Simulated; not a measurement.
`C[O][SnH]([CH3])[SeH]` + `O=C1CCCN1` → `CN1CCCC1=O` + `C[O][SnH2][SeH]`  (substitution at a C–Sn bond)

Computed with an electronic-structure code on PBE0-D4/def2-TZVP structures; ΔE is electronic, products minus reactants. CCSD(T)/CBS adds triple-zeta CCSD(T) − MP2 to the extrapolated MP2 energy (def2 sets, frozen cores). Elements past krypton have def2 core potentials. For Se, Sn outer-core shells are correlated without core-valence functions, which leaves a few kJ/mol of doubt a bond. Scalar relativity is left out up to krypton. One conformer a species, not always the lowest.

| species | SCS-MP2/def2-QZVPP energy (Eh) |
| --- | --- |
| `C[O][SnH]([CH3])[SeH]` | -2770.25319 |
| `O=C1CCCN1` | -286.16576 |
| `CN1CCCC1=O` | -325.39886 |
| `C[O][SnH2][SeH]` | -2731.00053 |

Task: Work out ΔE.

Result: ΔE = (-325.39886) + (-2731.00053) − (-2770.25319) − (-286.16576) = 0.01956 Eh = +0.53 eV. CCSD(T)/CBS gives +0.54 eV.

Largest T1 diagnostic among the species: 0.013.

In def2-TZVPP, CCSD(T) changes the Hartree–Fock value by +0.04 eV (the triples alone add −0.00 eV) and MP2 changes it by +0.09 eV.

Wall-clock times of runs on species here: PBE0-D4/def2-TZVP vibrational analysis (3 runs), 3.4 to 7.6 min each. They ran on 2 to 4 threads of AMD EPYC 7R13 or Arm Neoverse V1 (where recorded), plus one NVIDIA H100 GPU for one of the runs. Some shared hosts and GPUs; development build.
